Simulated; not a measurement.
Results of a calculation; reference values are marked as such.
The astatine ion At+, 84 electrons, occupied as [Hg] 6p4. Level of theory: scalar-relativistic Kohn-Sham, PW91, spin-unpolarised, spherical densities, point nucleus (a radial shooting solver on a logarithmic mesh with Libxc functionals).

Unscreened Slater integrals over Kohn-Sham orbitals (cm^-1).

\begin{tabular}{lr}
integral & value \\ \hline
F0(6p,6p) & 80021 \\
F2(6p,6p) & 43368 \\
F0(6p,6s) & 88889 \\
G1(6p,6s) & 54367 \\
F0(6p,5d) & 98910 \\
F2(6p,5d) & 30842 \\
G1(6p,5d) & 10669 \\
G3(6p,5d) & 9409.5 \\
F0(6p,5p) & 101280 \\
F2(6p,5p) & 24357 \\
G0(6p,5p) & 4043.7 \\
G2(6p,5p) & 5501.4 \\
F0(6s,6s) & 102930 \\
F0(6s,5d) & 122000 \\
G2(6s,5d) & 23575 \\
F0(6s,5p) & 126430 \\
G1(6s,5p) & 10028 \\
F0(5d,5d) & 176520 \\
F2(5d,5d) & 92974 \\
F4(5d,5d) & 62568 \\
F0(5d,5p) & 194430 \\
F2(5d,5p) & 99769 \\
G1(5d,5p) & 122740 \\
G3(5d,5p) & 76814 \\
F0(5p,5p) & 220350 \\
F2(5p,5p) & 119020 \\
\end{tabular}

Derived for the open shells (J is the average intra-shell exchange parameter used in DFT+U). 6p: J = F2/5 = 8674 cm^-1.

Cost: the calculation behind this took 0.18 s of wall time on one thread (processor not recorded).
